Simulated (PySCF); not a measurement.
**Radial density of Es⁸²⁺ (einsteinium, charge +82)**

UHF, [Ne] 3s2 3p5, 2P determinant. Calculation: PySCF 2.14, in an even-tempered Gaussian basis (16 s from 30 bohr⁻², ratio 2.5; 13 p from 39 bohr⁻², ratio 2.5; 4 d from 150 bohr⁻², ratio 2.7; 4 f from 230 bohr⁻², ratio 2.7); the spin-free X2C one-electron Hamiltonian (Gaussian nucleus).

```tsv
r (bohr)	4πr²ρ (e/bohr)	4πr²(ρα − ρβ)
0.0155	122.9	2.4027
0.0261	160.2	3.9639
0.0439	163.6	1.3984
0.0739	69.43	2.0564
0.124	71.02	9.5735
0.209	11.57	1.7350
0.352	0.08229	0.0127
```

Densities and radii are taken from the X2C orbitals without a picture-change correction, which distorts them close to the nucleus.

Spin-orbit coupling, absent here, splits the open shell strongly.
